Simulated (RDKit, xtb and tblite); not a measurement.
Torsional profile of SMILES O(C)c1cccc(c1)SC. Scanned: dihedral C1–O2–C3–C4 and dihedral C6–C7–S8–C9; all other coordinates were relaxed at GFN2-xTB. Points at φ and −φ are mirror images. Heavy atoms are numbered in the order of the SMILES COc1cccc(SC)c1, hydrogens after them in the order of the atoms that carry them; the mirror image has the same energies with the sign of each dihedral reversed.

Levels: GFN2-xTB (xtb and tblite); MMFF94 // GFN2-xTB (RDKit); UFF // GFN2-xTB (RDKit).

Energies in kJ/mol at chosen points (x: dihedral C1–O2–C3–C4 (°); y: dihedral C6–C7–S8–C9 (°)), relative to x = 0, y = -90:

| method | (-120, 120) | (90, 120) | (120, 120) | (150, -90) | (30, 60) | (60, -60) | (90, -30) |
|---|---|---|---|---|---|---|---|
| GFN2-xTB | 14.9 | 16.7 | 13.7 | 5.2 | 3.1 | 14.3 | 13.2 |
| MMFF94 | 8.2 | 7.7 | 6.9 | 2.9 | 1.7 | 8.3 | 11.6 |
| UFF | 27.5 | 36.2 | 27.9 | 5.1 | 19.5 | 28.1 | 68.9 |
